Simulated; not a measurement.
iron atom (Fe), quintet.

Here is a job for the program.
Input:
```yaml
crystal:
  periodic: [false, false, false]
  atoms:
    - {symbol: Fe, position_ang: [0.00000000, 0.00000000, 0.00000000]}
basis:
  gaussian:
    orbitals: def2-SVPD
hamiltonian:
  xc: b3lyp
magnetization: {spin_polarized: true, initial_magnetization: 4}
```

Question: What does this run give for the number of basis functions, total energy, <S^2>?

Answer: 
```
Property                             Value
-------------------------  ---------------
number of basis functions               34
total energy               -1263.518008 Ha
<S^2>                                6.005
```
